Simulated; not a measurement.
The seaborgium ion Sg2+ inside a hard spherical wall (all orbitals vanish at R), configuration held at [Rn] 5f14 6d3 7s1 and not refilled when levels cross. Calculated with a radial shooting solver on a logarithmic mesh with Libxc functionals: scalar-relativistic Kohn-Sham, PBE, spin-polarised, spherical densities, point nucleus; open shells are filled with parallel spins first (spin-orbit coupling, left out, can overturn this in heavy ions). Eigenvalues in eV for spin up, with the zero of energy where the potential of the charges vanishes at infinity; a dash marks a level that is unbound or too diffuse for the functional's potential to be trusted. A positive occupied level is held by the wall or, in an anion where self-interaction has pushed it up, behind a barrier. The pressure on the wall is -dE/dV.

R (bohr)  E (hartree)  kinetic (hartree)    e(6p)    e(5f)    e(7s)    e(6d)  e(7p, empty)  e(7d, empty)  pressure (GPa)
free      -40533.3878          51908.376  -58.849  -47.854  -22.817  -21.127       -13.770             -               0
15        -40533.3878          51908.376  -58.849  -47.854  -22.817  -21.127       -13.770             -        < 0.0001
12        -40533.3878          51908.376  -58.849  -47.854  -22.817  -21.127       -13.770        -6.746        < 0.0001
8         -40533.3877          51908.378  -58.843  -47.849  -22.813  -21.122       -13.718        -5.888         0.00724
7         -40533.3871          51908.387  -58.816  -47.820  -22.786  -21.098       -13.555        -4.783          0.0734
6         -40533.3823          51908.440  -58.677  -47.670  -22.634  -20.970       -12.953        -2.295           0.695
5         -40533.3514          51908.699  -58.110  -47.045  -21.875  -20.408       -10.865         3.511            6.24
3.5       -40532.8342          51911.657  -54.056  -42.369  -13.171  -15.212         5.913        34.086             197
2.5       -40529.1417          51929.595  -39.877  -26.996   28.742    6.608        68.964        120.79            3630
2         -40518.7984          51975.179  -10.863   -1.189   112.32   49.433        177.85        253.12           22800

Timing: 10 timed runs behind this took 0.53 to 0.6 s of wall time each (median 0.55 s), on one thread (processor not recorded).
